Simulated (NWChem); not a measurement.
Molecule: InNH$_{5}$F; SMILES of its parts N.[F][InH2]

```xyz
8

In    -0.1156     0.4547     0.0000
H     -0.4981     1.0134     1.5860
H     -0.4981     1.0134    -1.5860
F      1.6159    -0.5842     0.0000
N     -0.7981    -1.8003     0.0000
H     -1.2457    -2.1903    -0.8275
H     -1.2457    -2.1903     0.8275
H      0.1957    -2.0657     0.0000
```
Atoms are numbered in this order, from 1.

Program: NWChem. Coordinates come from a PBE0/def2-SVP optimisation. def2 effective core potentials on In; no spin-orbit coupling. Ions are spin-unrestricted doublets at the neutral geometry; other ion states weren't tried.

Among these, which level gives the lowest value of “−ε(HOMO) (eV)”?
A. LRC-wPBEh/def2-SVP
B. PBE/def2-SVP
C. B3LYP/def2-SVP
D. Hartree-Fock/def2-SVP

B, PBE/def2-SVP. Values: PBE/def2-SVP 6.19; B3LYP/def2-SVP 7.47; LRC-wPBEh/def2-SVP 9.55; Hartree-Fock/def2-SVP 10.92
